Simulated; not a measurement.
A set of 12 reactions (ligand exchange), with CCSD(T)/CBS values in kJ/mol:

```
                                                         reaction      ΔE
`O[SiH2]C[SiH](O)O` + `[SiH3]S` → `O[SiH](O)S[SiH3]` + `C[SiH2]O`   -51.0
  `CBO[SiH2][SiH3]` + `NC[SiH3]` → `CBNC[SiH3]` + `O[SiH2][SiH3]`    -8.7
                      `C[SiH](F)F` + CH₃NH₂ → `CN[SiH](C)F` + H–F    82.4
                 `OB(O)BS` + `[AlH2][SH]` → `[AlH2][S]BS` + `OBO`   -75.2
          `NC#C[O][GeH3]` + `N=CBO` → `OB/C=[N]/[GeH3]` + `NC#CO`    46.0
               `B[O][GeH2][F]` + `CCN` → `BNCC` + `[OH][GeH2][F]`   -19.7
 `OC(F)[SiH3]` + `[NH2][GaH][OH]` → `[NH2][GaH][O][SiH3]` + `OCF`  -136.4
            `BOB[SiH3]` + `BN[SiH3]` → `BN([SiH3])[SiH3]` + `BOB`   -65.2
                        `OBS[SiH3]` + CH₃NH₂ → `CNBO` + `[SiH3]S`   -53.8
                         `C[SiH](S)Cl` + NH₃ → `C[SiH](N)S` + HCl    49.2
              `C[CH2][ZnH]` + `O[SiH3]` → `[SiH3][O][ZnH]` + `CC`  -112.1
              `BC[SiH2]Cl` + `N[SiH3]` → `[SiH3]N[SiH2]Cl` + `BC`   -55.5
```

Program: an electronic-structure code. Geometries: PBE0-D4/def2-TZVP. ΔE: electronic, gas phase. CBS: MP2 limit from def2 TZ/QZ plus the TZ coupled-cluster correction, frozen cores. This one scheme is used for every species. Functionals use def2-TZVPP. B3LYP here is the variant with VWN-RPA as its local correlation; programs differ in this. For Ga, Ge outer-core shells are correlated without core-valence functions, which leaves a few kJ/mol of doubt a bond. Scalar relativity is left out up to krypton. Each species was taken in one conformer, which may not be the lowest.

(1) Give the mean, mean absolute and largest difference (level minus CCSD(T)/CBS, kJ/mol) for: PBE-D4, r2SCAN-D4, B3LYP-D4, B2PLYP, r2SCAN, PBE0, B3LYP, HF/def2-TZVPP, MP2/def2-TZVPP, CCSD(T)/def2-TZVPP, HF/def2-QZVPP, SCS-MP2/def2-QZVPP, HF/CBS(def2), CCSD/CBS(def2). (Best estimate.)

The largest T1 diagnostic in the set is 0.016, for `[SiH3][O][ZnH]` (customary mark 0.02).

CCSD(T)/CBS is a level of theory with its own doubt, and the functionals carry their triple-zeta basis error, so these figures describe this set and don't rank the functionals.

Results:

(1) The calculation gave: 
```tsv
level	mean	mean absolute	largest
PBE-D4	4.0	7.6	20.3
r2SCAN-D4	1.6	2.8	8.4
B3LYP-D4	0.2	1.4	4.0
B2PLYP	0.0	2.4	9.2
r2SCAN	1.9	3.1	9.5
PBE0	2.8	5.1	17.5
B3LYP	1.6	3.5	13.5
HF/def2-TZVPP	-2.7	11.8	-27.1
MP2/def2-TZVPP	-2.1	2.8	-8.8
CCSD(T)/def2-TZVPP	0.4	1.8	4.0
HF/def2-QZVPP	-3.2	12.8	-28.5
SCS-MP2/def2-QZVPP	-2.2	3.9	-9.2
HF/CBS(def2)	-3.2	13.0	-28.6
CCSD/CBS(def2)	-0.4	1.8	-3.9
```

Wall times of runs on species here (2 to 15 atoms): PBE-D4/def2-TZVPP single point (46 runs), 0.2 to 4.2 s each on 2 to 4 threads, plus one NVIDIA H100 GPU for one of the runs; r2SCAN-D4/def2-TZVPP single point (46 runs), 0.5 to 8 s each on 2 to 4 threads, plus one NVIDIA H100 GPU for one of the runs; MP2/def2-QZVPP single point (33 runs), 4.3 to 51 s each on 2 to 4 threads, plus one NVIDIA H100 GPU for one of the runs; PBE0-D4/def2-TZVP vibrational analysis (40 runs), 1.2 s to 4.1 min each on 2 to 4 threads. They ran on various AMD EPYC, Arm Neoverse and Intel Xeon processors (where recorded). Some hosts and some GPUs were shared, so the times are rough. The program was a development build.
